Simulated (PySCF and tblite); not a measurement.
The numbers below are computed, except where a source is named.
C3H5F3O, numbered as in [CH3:1][C@H:2]([OH:3])[C:4]([F:5])([F:6])[F:7].

Search: ETKDG and KDG, MMFF94s, GFN2-xTB, 90 starts; geometries at PBE0-D3(BJ)/def2-SVP. Energies: B3LYP-D3(BJ)/def2-TZVP (IEF-PCM, chloroform), with GFN2-xTB thermal terms (modes under about 100 cm⁻¹ blended into free rotors). Symmetry numbers and mirror images are counted. Conformers within 3 kcal/mol (GFN2-xTB free energy) were kept, 8 at most. Programs: PySCF with density fitting and tblite.

Torsions listed: C1–C2–O3–H3.

```tsv
conformer	shape	symmetry
1	-179°	C1
2	-60°	C1
```

(1) Which of these conformers is the most populated at 298.15 K, and with what share?

(2) Give the DFT energies and free energies relative to the lowest, and all weights.

(3) How does its share change from 180 K to 400 K?

Results:

(1) Conformer 1, about 65 %. The lead over the next is within the error of the method.

(2) 
```tsv
conformer	shape	E(DFT) kcal/mol	G(298.15 K) kcal/mol	weight %
1	-179°	0.00	0.00	65.2
2	-60°	0.19	0.37	34.8
```

(3) From 72 % to 62 %; the mixing entropy goes from 1.18 to 1.31 cal/(mol K).

Timing: the calculation behind this (12 atoms in its input) took 2.2 min (wall time) on one thread of Arm Neoverse V1. The host was shared with other jobs.
